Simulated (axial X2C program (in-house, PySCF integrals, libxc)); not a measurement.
**What spin–orbit coupling does to NhC⁺**

Calculated with an in-house relativistic program for diatomic molecules. Spin-free means the one-electron spin-free X2C Hamiltonian; two-component (2c) means X2C with spin–orbit coupling and atomic mean-field two-electron Coulomb and Gaunt terms, so the difference of the two also holds small scalar two-electron terms. Basis: Nh dyall-v2z [12s14p11d7f], C dyall-v2z [6s5p1d] (cores contracted in-house); Gaussian nuclei, density fitting, unrestricted open shells. Masses: Nh 286 u (mass number), C 12.000 u.

Spin-free state: M_S = 1, Λ = 1 (beyond evenly filled blocks: σα, π+α); fragments Nh+ + C.

| level | Re (Å) | ωe (cm⁻¹) | De (eV) | μ (D) |
| --- | --- | --- | --- | --- |
| PBE0 | 3.115 | 129.7 | 0.142 | 0.89 |
| LDA | 2.859 | 177.9 | 0.422 | 1.45 |
| PBE | 3.091 | 134.0 | 0.157 | 1.15 |

Dipoles are positive if C is the positive end and refer to the centre of mass.

Two-component determinant lowest at the distance of the search:

Ω = 2 (⟨Sz⟩ = 0.97, ⟨Lz⟩ = 1.03 at PBE0); fragments Nh+ + C.

```
level  Re (Å)  ωe (cm⁻¹)  De (eV)  μ (D)
 PBE0   2.931      151.3    0.255   1.80
  LDA   2.675      183.6    0.661   2.46
  PBE   2.932      144.6    0.327   2.20
```

Problem. From the two tables, how do the constants change at the PBE0 level (2c against spin-free)?

Solution. At the PBE0 level Re drops by 0.184 Å and ωe rises by 21.6 cm⁻¹; De is not compared, since the atomic limits differ or miss part of their spin–orbit lowering.

One determinant describes the state; a PBE0 search over occupations chose it and may have missed a lower one. De is counted from the lowest determinant-based energies of the atoms at the same level, without counterpoise correction. Density functionals use the spin component along the axis (collinear). A 2c atom that is not at its ground J level misses part of its spin–orbit lowering, and De is too large by that part (0.04 eV or less for light atoms). This holds for PBE0, LDA, PBE. Other states lie close and PBE0, whose exact exchange favours high spin, may order them wrongly; the determinant shown need not be the ground state. The nearest other spin-free determinant of the search, M_S = 1, Λ = 0, lies 0.19 eV up at the distance of the search. The functionals have no current-density term, which raises determinants with orbital currents, atoms included. The atomic limit has a lower orbital projection than the molecule and lies lower at mean-field level, so De may be about a tenth of an eV too small. With several unpaired electrons one determinant need not be a pure state. Open-shell Ω = 0 determinants with evenly filled partner blocks cannot be reached by this program, so the Ω shown need not be the lowest component. At some level and bond length an empty orbital lies below a filled one.

Cost: 6 timed runs behind this (inputs of 2 atoms) needed 2.6 to 12 s of wall time each (median 3.6 s), on one thread of Arm Neoverse N1. The hosts were shared, so the times are rough.
